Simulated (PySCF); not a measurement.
Molecule: `[GeH3][O][SiH2][SeH]`, GeH$_{6}$OSeSi.

Molfile (atoms numbered from 1):
```
GeH6OSeSi
     RDKit          3D

 10  9  0  0  0  0  0  0  0  0999 V2000
   -1.5146    0.8470    0.3841 Ge  0  0  0  0  0  4  0  0  0  0  0  0
   -0.4701    0.0620   -0.8392 O   0  0  0  0  0  0  0  0  0  0  0  0
    0.8055   -0.9762   -0.7151 Si  0  0  0  0  0  4  0  0  0  0  0  0
    2.0392   -0.5960    1.1719 Se  0  0  0  0  0  2  0  0  0  0  0  0
   -1.9064   -0.1924    1.4486 H   0  0  0  0  0  0  0  0  0  0  0  0
   -2.7364    1.3363   -0.4050 H   0  0  0  0  0  0  0  0  0  0  0  0
   -0.7367    2.0183    1.0045 H   0  0  0  0  0  0  0  0  0  0  0  0
    0.3669   -2.3926   -0.5484 H   0  0  0  0  0  0  0  0  0  0  0  0
    1.6454   -0.8158   -1.9319 H   0  0  0  0  0  0  0  0  0  0  0  0
    2.5169    0.7125    0.6958 H   0  0  0  0  0  0  0  0  0  0  0  0
  1  2  1  0
  2  3  1  0
  3  4  1  0
  1  5  1  0
  1  6  1  0
  1  7  1  0
  3  8  1  0
  3  9  1  0
  4 10  1  0
M  END
```

Geometry PBE0-D3(BJ)/def2-SVP throughout; GIAO in PySCF, gas phase, one conformer, non-relativistic; equivalent atoms averaged; functional PBE0.

Question: How do the absolute shieldings σ depend on the basis set? (ppm; last column core-seconds on shared hosts with different chips, so compare them loosely)

Answer: 
```
  basis set  functions     Ge1     O2    Si3     Se4  H8/H9  H5/H6/H7    H10  core-s
     STO-3G         56  2054.0  494.5  534.7  2735.4  29.68     30.37  34.00     4.6
   pcSseg-0         84  1609.1  351.5  371.0  2158.3  26.79     27.23  32.09     6.4
      6-31G         88  1719.9  327.0  419.1  2193.2  26.98     27.09  32.00     9.2
     6-31G*        108  1584.1  307.4  407.5  2142.7  26.15     26.52  30.88      12
    cc-pVDZ        116  1620.7  310.3  428.7  2146.0  25.66     26.11  30.32      13
   def2-SVP        126  1548.5  309.0  427.5  2127.6  25.69     26.18  30.41      13
   pcSseg-1        153  1419.6  306.4  362.4  2055.9  25.60     26.12  30.20      18
aug-cc-pVDZ        176  1612.2  306.3  423.6  2172.7  25.51     26.02  30.34      21
  def2-TZVP        200  1458.1  295.3  345.6  2097.1  25.54     26.14  30.35      26
    cc-pVTZ        234  1494.6  302.2  369.8  2111.5  25.53     26.10  30.22      32
   pcSseg-2        289  1427.2  296.2  355.1  2057.7  25.50     26.09  30.13      54
```

Question: Which nucleus moves most, in ppm?

Answer: Se4 (selenium bonded to Si, H): from 2055.9 ppm with pcSseg-1 to 2735.4 ppm with STO-3G. The smallest spread is 3.87 ppm, at H10.

Question: Taking the largest basis, pcSseg-2 (289 functions), as the yardstick, rank the others by their worst heavy-atom deviation.

Answer: pcSseg-1 10.1 ppm (153 functions), def2-TZVP 39.4 ppm (200 functions), cc-pVTZ 67.4 ppm (234 functions), def2-SVP 121.3 ppm (126 functions), 6-31G* 156.9 ppm (108 functions), pcSseg-0 181.9 ppm (84 functions), aug-cc-pVDZ 185.0 ppm (176 functions), cc-pVDZ 193.5 ppm (116 functions), 6-31G 292.7 ppm (88 functions), STO-3G 677.8 ppm (56 functions).

Relativistic effects, spin–orbit coupling among them, are left out; they matter for Ge, Se and for the light atoms bonded to it.

A small basis that lands close on one nucleus may do so by chance; judge by the trend and by all nuclei.
